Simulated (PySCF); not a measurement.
PySCF (NMR shieldings with GIAOs, density fitting), isolated neutral molecules in closed-shell states, PBE0-D3(BJ)/def2-TZVP geometries kept fixed through all settings. Starting from PBE0/pcSseg-2, one thing was changed at a time: the functional to wB97X-D, the functional to KT3, the functional to B97-2.

Changes against PBE0/pcSseg-2 in 4 molecules:

```csv
molecule,changed to,mean 17O shielding (ppm),mean 1H shielding (ppm),mean 13C shielding (ppm),HOMO energy (eV)
C=CC(=O)Cl,wB97X-D,-5.7,+0.09,-1.0,-1.87
C=CC(=O)Cl,KT3,+44.2,+0.40,+8.8,+1.38
C=CC(=O)Cl,B97-2,+14.1,+0.18,+2.4,+0.28
COc1ccco1,wB97X-D,+3.9,+0.11,-1.1,-1.78
COc1ccco1,KT3,-4.3,+0.13,+5.2,+1.06
COc1ccco1,B97-2,+1.1,+0.13,+1.3,+0.25
OCc1ccoc1,wB97X-D,+3.3,+0.11,-1.0,-1.80
OCc1ccoc1,KT3,-4.1,+0.13,+5.8,+1.08
OCc1ccoc1,B97-2,+1.6,+0.13,+1.5,+0.26
OCc1ccco1,wB97X-D,+2.9,+0.12,-1.0,-1.79
OCc1ccco1,KT3,-3.7,+0.16,+5.8,+1.06
OCc1ccco1,B97-2,+1.4,+0.14,+1.5,+0.26
```

For `COc1ccoc1` the PBE0/pcSseg-2 run gave mean 17O shielding 160.2 ppm, mean 1H shielding 26.20 ppm, mean 13C shielding 63.3 ppm, HOMO energy -6.29 eV. The changed runs lost their labels:

```
run  mean 17O shielding (ppm)  mean 1H shielding (ppm)  mean 13C shielding (ppm)  HOMO energy (eV)
  A                     164.4                    26.31                      62.2             -8.10
  B                     161.1                    26.33                      64.7             -6.03
  C                     155.1                    26.32                      69.0             -5.19
```

**Question.** Which run belongs to which change?

**Answer.** A: wB97X-D; B: B97-2; C: KT3.

```tsv
run	change of mean 17O shielding (ppm), here / mean of the others	change of mean 1H shielding (ppm), here / mean of the others	change of mean 13C shielding (ppm), here / mean of the others	change of HOMO energy (eV), here / mean of the others	next best match
A	+4.2 / +1.1	+0.11 / +0.11	-1.1 / -1.0	-1.81 / -1.81	B97-2
B	+0.9 / +4.5	+0.13 / +0.14	+1.4 / +1.7	+0.26 / +0.26	KT3
C	-5.1 / +8.0	+0.12 / +0.20	+5.7 / +6.4	+1.10 / +1.15	B97-2
```

Each run is given to the change whose mean effect on the other molecules lies nearest, every quantity measured in units of its scatter between molecules.

**Question.** Would one quantity have been enough? Give each run to the change with the nearest mean effect on that quantity alone.

**Answer.** mean 13C shielding: 3 of 3 runs rightly; HOMO energy: 3 of 3 runs rightly; mean 1H shielding: 2 of 3 runs rightly; mean 17O shielding: 0 of 3 runs rightly.

Only sets that this rule tells apart clearly are shown.

Wall times with 8 to 13 atoms in the input: B97-2/pcSseg-2 NMR shielding (5 runs), 13 to 88 s each; PBE0/pcSseg-2 NMR shielding (5 runs), 15 to 90 s each; wB97X-D/pcSseg-2 NMR shielding (5 runs), 17 s to 1.9 min each; KT3/pcSseg-2 NMR shielding (5 runs), 21 s to 1.9 min each. They ran on one thread of various Arm Neoverse and Intel Xeon processors. Each time covers all that its run computed. The hosts were shared with other jobs, which can slow a run.
